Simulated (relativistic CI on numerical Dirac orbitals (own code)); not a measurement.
**Bh3+: what numerical and physical settings do to a radial Dirac CI calculation**

Reference input:

```
atom Bh  Z=107  charge=3  electrons=104
nucleus A=270  rms_radius_fm=5.9733
hamiltonian dirac-coulomb  breit=on  qed=on  c_scale=1
orbitals kli  potential=per-configuration
slater_scale 1
correlation none
mixing on
grid step=0.0125 r_max=80.9
scf mixing=0.4 start=green max_iterations=150 tolerance=2e-08 node_fill=0.05
configurations
  [Rn] 5f14 6d4
  [Rn] 5f14 6d2 7s2
end
```

Computed lowest total energy -41653.93916 Ha, first excitation 6526.1 cm⁻¹, 26 SCF steps. Runs with settings changed; * marks those that are bad on purpose (the QED terms keep the true α when c is scaled):

```tsv
Changed	Outcome	Lowest level	ΔE (Ha)	First excitation (cm⁻¹)	SCF steps	Message
node fill of the KLI weights 0.01	converged	6d4 5D_0	0.022	6379.7	26	
SCF tolerance 1e-10, end of the grid at 40.45 bohr, node fill of the KLI weights 0	converged	6d4 5D_0	0.0287	6341.7	31	
Slater scale 0.5, end of the grid at 56.63 bohr, speed of light × 2	converged	6d4 5D_0	4020	1165.3	24	
start potential thomas-fermi, iteration limit 20	converged	6d4 5D_0	3.39e-09	6526.1	25	
grid step 0.3 *	not converged				34	SCF of 1s2 2s2 2p6 3s2 3p6 3d10 4s2 4p6 4d10 4f14 5s2 5p6 5d10 5f14 6s2 6p6 6d4 stopped: an orbital could not be found
nuclear radius 59.7332 fm *	converged	6d4 5D_0	1180	6840.0	28
```

With so few configurations and no correlation, terms lie too far apart (by 10 to 50 % near neutrality), their order can be wrong, and levels of other configurations are missing.
